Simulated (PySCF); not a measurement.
Molecule: allyl acetate (SMILES C=CCOC(C)=O).

Geometry:
```
atom   x (Å)   y (Å)   z (Å)
  C1   2.736   0.673  -0.293
  C2   1.896  -0.188  -0.866
  C3   0.963  -1.075  -0.106
  O4  -0.400  -0.760  -0.399
  C5  -0.962   0.207   0.344
  C6  -2.362   0.507  -0.107
  O7  -0.405   0.754   1.258
  H8   2.779   0.789   0.794
  H9   3.405   1.299  -0.889
 H10   1.850  -0.269  -1.959
 H11   1.136  -0.990   0.977
 H12   1.081  -2.124  -0.414
 H13  -3.043   0.404   0.750
 H14  -2.680  -0.152  -0.923
 H15  -2.410   1.556  -0.435
```

Geometry PBE0-D3(BJ)/def2-SVP throughout; GIAO in PySCF, gas phase, one conformer, non-relativistic; equivalent atoms averaged; functional PBE0.

**Question.** How do the absolute shieldings σ depend on the basis set? (a selection of nuclei; ppm; last column core-seconds on shared hosts with different chips, so compare them loosely)

**Answer.** 
| basis set | functions | C5 | C1 | C6 | O7 | H10 | H9 | H8 | H11/H12 | H13/H14/H15 | core-s |
| --- | --- | --- | --- | --- | --- | --- | --- | --- | --- | --- | --- |
| STO-3G | 43 | 121.0 | 124.6 | 213.7 | -55.2 | 27.06 | 27.12 | 27.14 | 29.13 | 30.76 | 4 |
| pcSseg-0 | 79 | 9.3 | 53.1 | 167.5 | -141.3 | 26.82 | 27.07 | 26.73 | 28.04 | 30.53 | 5.5 |
| 6-31G | 79 | 35.3 | 75.7 | 177.0 | -90.6 | 26.30 | 26.80 | 26.49 | 27.92 | 30.51 | 7.8 |
| 6-31G* | 114 | 36.0 | 73.6 | 173.9 | -54.2 | 26.01 | 26.56 | 26.31 | 27.55 | 30.20 | 12 |
| cc-pVDZ | 138 | 32.7 | 72.1 | 176.5 | -64.3 | 25.41 | 25.83 | 25.60 | 26.91 | 29.57 | 14 |
| def2-SVP | 138 | 30.2 | 69.3 | 174.6 | -64.6 | 25.55 | 25.99 | 25.72 | 27.04 | 29.63 | 13 |
| pcSseg-1 | 159 | 11.0 | 51.9 | 162.8 | -103.5 | 25.28 | 25.65 | 25.47 | 26.83 | 29.31 | 17 |
| aug-cc-pVDZ | 233 | 27.1 | 71.4 | 175.4 | -56.3 | 25.29 | 25.69 | 25.52 | 26.76 | 29.45 | 33 |
| 6-311+G(2d,p) | 237 | 14.6 | 57.2 | 166.0 | -85.7 | 25.47 | 25.93 | 25.74 | 26.98 | 29.64 | 31 |
| def2-TZVP | 265 | 13.3 | 56.3 | 165.9 | -88.9 | 25.44 | 25.89 | 25.69 | 26.97 | 29.64 | 40 |
| cc-pVTZ | 322 | 15.3 | 57.7 | 166.9 | -87.4 | 25.27 | 25.71 | 25.52 | 26.76 | 29.44 | 54 |
| IGLO-III | 325 | 7.3 | 50.3 | 162.6 | -96.1 | 25.33 | 25.78 | 25.59 | 26.80 | 29.48 | 52 |

**Question.** Which nucleus among those listed moves most, in ppm?

**Answer.** C5 (ester carbonyl carbon): from 7.3 ppm with IGLO-III to 121.0 ppm with STO-3G. The smallest spread is 1.45 ppm, at H13/H14/H15. Proton shifts span only some 12 ppm, so a few tenths of a ppm matter as much there as several ppm in carbon.

**Question.** Taking the largest basis, IGLO-III (325 functions), as the yardstick, rank the others by their worst heavy-atom deviation.

**Answer.** def2-TZVP 7.2 ppm (265 functions), pcSseg-1 7.4 ppm (159 functions), cc-pVTZ 8.7 ppm (322 functions), 6-311+G(2d,p) 10.4 ppm (237 functions), 6-31G 28.0 ppm (79 functions), def2-SVP 31.5 ppm (138 functions), cc-pVDZ 31.8 ppm (138 functions), aug-cc-pVDZ 39.8 ppm (233 functions), 6-31G* 42.0 ppm (114 functions), pcSseg-0 45.2 ppm (79 functions), STO-3G 113.8 ppm (43 functions).

A small basis that lands close on one nucleus may do so by chance; judge by the trend and by all nuclei.
